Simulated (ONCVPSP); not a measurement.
## Cd (Z = 48): ONCV pseudisation with PBEsol, scalar-relativistic reference atom.

ONCVPSP 4.0.1 input, shortened (lines: element, Z, core and valence counts, functional; n l f; lmax; l rc ep ncon nbas qcut; lloc lpopt rc5 dvloc0; l nproj debl; icmod fcfact rcfact), PBEsol, scalar-relativistic:

```
  Cd 48.00    9    1  -116133      upf
    1    0    2.00
    2    0    2.00
    2    1    6.00
    3    0    2.00
    3    1    6.00
    3    2   10.00
    4    0    2.00
    4    1    6.00
    4    2   10.00
    5    0    2.00
    2
    0    2.40    0.00    4    7    3.30
    1    1.80    0.16    5    8    5.00
    2    1.90    0.02    4    9    5.70
    4    5    1.25    0.00
    0    2    3.80
    1    2    3.60
    2    3    1.30
    3    4.25    1.25
```

All-electron outer shells of the reference configuration (PBEsol, scalar-relativistic, ld1.x):

| shell | level (eV) | outermost node (bohr) | outermost maximum (bohr) |
| --- | --- | --- | --- |
| 4d | -11.73 | 0.42 | 0.98 |
| 5s | -5.70 | 1.07 | 2.32 |

Q: Does this generation succeed?

A: No. ONCVPSP 4.0.1 stopped with "ERROR pspot: first pseudo wave function has node, program will stop": the optimised pseudo-wave of the first projector has a node, so the radial equation cannot be inverted for a potential. It happened in the s channel.

Time and hardware: the ONCVPSP run behind this lasted 0.38 s of wall time on one thread (processor not recorded).
